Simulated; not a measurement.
The numbers below are computed, except where a source is named.
Species: No X. Configuration: [Hg] 5f(5/2: 6, 7/2: 2) 6p(1/2: 1, 3/2: 4) (not the ground configuration).

Level of theory: Dirac Kohn-Sham, BLYP, spin-unpolarised, spherical densities, finite nucleus; Fermi nuclear charge, rms radius 5.9 fm (estimated from 0.836 A^(1/3) + 0.57 fm) (a radial shooting solver on a logarithmic mesh with Libxc functionals).

Energy parts (hartree):
total: -36738.5351
kinetic: 47994.1982
electron-nucleus: -97111.6568
Hartree: 12957.1812
exchange-correlation: -578.2576

Orbitals (lengths in bohr, moments of r in powers of bohr; <r^-3> diverges for s and p1/2; r(max) is where P^2 peaks):
| orbital | occ. | eigenvalue (hartree) | <r> | r(max) | <r^-3> | <r^4> |
|---|---|---|---|---|---|---|
| 1s1/2 | 2 | -5499.084 | 0.01162 | 0.006636 | - | 1.108e-07 |
| 2s1/2 | 2 | -1074.490 | 0.04784 | 0.04114 | - | 0.00001418 |
| 2p1/2 | 2 | -1041.960 | 0.03804 | 0.02831 | - | 7.779e-06 |
| 2p3/2 | 4 | -803.5665 | 0.04974 | 0.03864 | 51770 | 0.00001798 |
| 3s1/2 | 2 | -284.1088 | 0.1253 | 0.1170 | - | 0.0005041 |
| 3p1/2 | 2 | -268.7756 | 0.1169 | 0.1074 | - | 0.0004170 |
| 3p3/2 | 4 | -212.3862 | 0.1377 | 0.1276 | 13450 | 0.0007646 |
| 3d3/2 | 4 | -188.2734 | 0.1180 | 0.09729 | 2419 | 0.0004707 |
| 3d5/2 | 6 | -177.6146 | 0.1240 | 0.1025 | 1739 | 0.0005549 |
| 4s1/2 | 2 | -80.70979 | 0.2700 | 0.2591 | - | 0.009733 |
| 4p1/2 | 2 | -73.49169 | 0.2665 | 0.2539 | - | 0.009614 |
| 4p3/2 | 4 | -58.03513 | 0.3059 | 0.2920 | 3760 | 0.01639 |
| 4d3/2 | 4 | -46.66377 | 0.2990 | 0.2783 | 649.1 | 0.01619 |
| 4d5/2 | 6 | -43.95211 | 0.3101 | 0.2887 | 452.1 | 0.01859 |
| 4f5/2 | 6 | -28.97538 | 0.2918 | 0.2398 | 118.5 | 0.01679 |
| 4f7/2 | 8 | -28.21230 | 0.2971 | 0.2442 | 109.2 | 0.01792 |
| 5s1/2 | 2 | -23.08256 | 0.5443 | 0.5242 | - | 0.1527 |
| 5p1/2 | 2 | -20.04194 | 0.5584 | 0.5333 | - | 0.1733 |
| 5p3/2 | 4 | -15.91133 | 0.6378 | 0.6073 | 1003 | 0.2937 |
| 5d3/2 | 4 | -11.42829 | 0.6873 | 0.6380 | 152.3 | 0.4198 |
| 5d5/2 | 6 | -10.80435 | 0.7123 | 0.6602 | 104.5 | 0.4838 |
| 5f5/2 | 6 | -5.67678 | 0.8667 | 0.7448 | 18.67 | 1.236 |
| 5f7/2 | 2 | -5.56049 | 0.8825 | 0.7577 | 17.01 | 1.326 |
| 6s1/2 | 2 | -7.42496 | 1.110 | 1.054 | - | 2.574 |
| 6p1/2 | 1 | -6.36824 | 1.185 | 1.115 | - | 3.393 |
| 6p3/2 | 4 | -5.44209 | 1.350 | 1.274 | 224.4 | 5.646 |

The highest occupied level is 6p3/2 at -148.09 eV. Summed over all electrons, <r^2> = 31.77 bohr^2, which gives a Langevin (diamagnetic) susceptibility term of -25.2 x 10^-6 cm^3/mol. The electron density at the nucleus is 1.45e+07 e/bohr^3. The density falls to 0.001 e/bohr^3 at r = 2.68 bohr.

Cost: the calculation behind this took 0.2 s of wall time on one thread (processor not recorded).
